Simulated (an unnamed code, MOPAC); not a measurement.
System: LiCl, net charge 0, singlet state. SMILES: [Cl-].[Li+]

Atoms: Li1, Cl2. Bonds: Li1-Cl2.

Bond lengths (Å) and angles (degrees) optimised at AM1 with MOPAC; PM3 with MOPAC; HF/6-31G* with the unnamed code; B3LYP/LANL2DZ with the unnamed code, each started from the B3LYP-D3(BJ)/def2-TZVP structure (unnamed code) of the last column, so a symmetry of the start is kept, and a level's structure may be a saddle point where no wavenumbers were computed. Functionals hold no dispersion term unless named; 6-31G* is Cartesian.

```tsv
coordinate	AM1	PM3	HF/6-31G*	B3LYP/LANL2DZ	B3LYP-D3(BJ)/def2-TZVP
Li1-Cl2	2.019	1.884	2.072	2.087	2.017
```

Mean signed difference of all bond lengths from B3LYP-D3(BJ)/def2-TZVP: AM1 0.002 Å, PM3 -0.133 Å, HF/6-31G* 0.055 Å, B3LYP/LANL2DZ 0.070 Å.
